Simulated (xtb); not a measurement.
titanium atom (Ti), triplet (GFN-xTB shapes and energies of metal compounds can be far from the true ones).

Input for xtb:
```
$ xtb mol.xyz --gfn 1 --uhf 2 --etemp 3000 --json

# file mol.xyz
1

Ti     0.00000000     0.00000000     0.00000000
```

Q: Give the total energy (a free energy at this electronic temperature) at the level GFN1-xTB run with xtb 6.7.1.

A: -1.1803 Eh
